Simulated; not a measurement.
I, configuration [Kr] 4d10 5s2 5p(up 2.5, down 2.5) (fractional occupations, a model configuration).

Calculated with a radial shooting solver on a logarithmic mesh with Libxc functionals: scalar-relativistic Kohn-Sham, PBE, spin-polarised, spherical densities, finite nucleus; Fermi nuclear charge, rms radius 4.75 fm.

Energy parts (Ry):
total: -14232.32700
kinetic: 14938.01255
electron-nucleus: -34436.27180
Hartree: 5627.94249
exchange-correlation: -362.01023

Orbitals (lengths in bohr, moments of r in powers of bohr; <r^-3> diverges for s and p1/2; r(90%) holds 90 % of the orbital's charge):
orbital  occ.  eigenvalue (Ry)  <r^-3>  r(90%)
1s          2        -2424.162       -  0.0490
2s          2        -374.5461       -   0.181
2p          6        -336.1810    5772   0.167
3s          2        -75.59527       -   0.461
3p          6        -63.16136    1103   0.468
3d         10        -44.53801   152.0   0.453
4s          2        -13.27253       -    1.07
4p          6         -9.37626   215.1    1.16
4d         10         -3.69548   22.31    1.41
5s          2         -1.27931       -    2.88
5p          5         -0.52082   19.53    3.74

The highest occupied level is 5p at -7.086 eV. Summed over all electrons, <r^2> = 61.70 bohr^2, which gives a Langevin (diamagnetic) susceptibility term of -48.9 x 10^-6 cm^3/mol. The density falls to 0.001 e/bohr^3 at r = 4.52 bohr. The electron density at the nucleus is 2.57e+05 e/bohr^3 (large components only).

The run behind this took 0.28 s on one thread (processor not recorded).
